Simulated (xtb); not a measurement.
H4PSi, charge +1, singlet, geometry from GFN2-xTB of the parent state (a state made from the parent by changing its charge); GFN0-xTB in xtb.

xtb was given this input:
```
$ xtb mol.xyz --gfn 0 --chrg 1 --uhf 0 --json

# file mol.xyz
6

Si    -1.04911466    -0.40052043     0.01885500
P      1.01373706     0.41956451    -0.01677794
H     -1.74804904     0.06851388     1.21970474
H     -1.78134464     0.04611188    -1.17066313
H      1.52574753    -0.40525435     0.97006761
H      1.48519536    -0.39555289    -1.03141021
```

### Question
Write the output that xtb gives for this input, abridged.

### Answer

```
   ID    Z sym.   atoms
    1   14 Si     1
    2   15 P      2
    3    1 H      3-6

           -------------------------------------------------
          |                Calculation Setup                |
           -------------------------------------------------

           -------------------------------------------------
          |                 G F N 0 - x T B                 |
           -------------------------------------------------

          ...................................................
          :                      SETUP                      :
          :.................................................:
          :  # basis functions                  28          :
          :  # atomic orbitals                  26          :
          :  # shells                           14          :
          :  # electrons                        12          :
          :  electronic temp.          300.0000000     K    :
          :  accuracy                    1.0000000          :
          :  -> integral cutoff          0.2500000E+02      :
          :  -> integral neglect         0.1000000E-07      :
          ...................................................

         :::::::::::::::::::::::::::::::::::::::::::::::::::::
         ::                     SUMMARY                     ::
         :::::::::::::::::::::::::::::::::::::::::::::::::::::
         :: total energy              -4.730653985847 Eh    ::
         :: gradient norm              0.034308646604 Eh/a0 ::
         :: HOMO-LUMO gap              2.222350851718 eV    ::
         ::.................................................::
         :: H0 energy                 -6.124965996766 Eh    ::
         :: repulsion energy           0.058197971820 Eh    ::
         :: electrostat energy         1.336921928163 Eh    ::
         :: -> Gsolv                   0.000000000000 Eh    ::
         ::    -> Gsasa                0.000000000000 Eh    ::
         ::    -> Gshift               0.000000000000 Eh    ::
         :: dispersion energy         -0.000807889063 Eh    ::
         :: short-range corr.          0.000000000000 Eh    ::
         :: add. restraining           0.000000000000 Eh    ::
         :: total charge               1.000000000000 e     ::
         :::::::::::::::::::::::::::::::::::::::::::::::::::::

           -------------------------------------------------
          |                Property Printout                |
[...]
        13                         -0.1130357              -3.0759
        14                         -0.1046914              -2.8488
        15                         -0.1007580              -2.7418
        16                         -0.0737965              -2.0081
        17                         -0.0702613              -1.9119
       ...                                ...                  ...
        26                          0.9342129              25.4212
      -------------------------------------------------------------
                  HL-Gap            0.0816699 Eh            2.2224 eV
             Fermi-level            0.0000000 Eh            0.0000 eV

     #   Z          covCN         q      C6AA      α(0)
     1  14 Si       2.765     0.496   199.077    30.243
     2  15 P        2.885     0.105   159.305    22.623
     3   1 H        0.917     0.062     2.180     2.309
     4   1 H        0.917     0.061     2.183     2.311
     5   1 H        0.977     0.138     1.472     1.896
     6   1 H        0.977     0.138     1.474     1.897

 Mol. C6AA /au·bohr⁶  :       1021.158957
 Mol. C8AA /au·bohr⁸  :      53396.425598
 Mol. α(0) /au        :         61.278867

Wiberg/Mayer (AO) data.
largest (>0.10) Wiberg bond orders for each atom

 ---------------------------------------------------------------------------
     #   Z sym  total        # sym  WBO       # sym  WBO       # sym  WBO
 ---------------------------------------------------------------------------
     1  14 Si   3.037 --     2 P    1.170     3 H    0.893     4 H    0.893
     2  15 P    3.142 --     1 Si   1.170     6 H    0.951     5 H    0.951
     3   1 H    0.939 --     1 Si   0.893
     4   1 H    0.939 --     1 Si   0.893
     5   1 H    0.983 --     2 P    0.951
     6   1 H    0.983 --     2 P    0.951
 ---------------------------------------------------------------------------

Topologies differ in total number of bonds
Writing topology from bond orders to xtbtopo.mol

 dipole moment from electron density (au)
     X       Y       Z
  -1.6163  -1.8727   0.0396  total (Debye):    6.288

           -------------------------------------------------
          | TOTAL ENERGY               -4.730653985847 Eh   |
          | GRADIENT NORM               0.034308646604 Eh/α |
          | HOMO-LUMO GAP               2.222350851718 eV   |
           -------------------------------------------------

normal termination of xtb
```
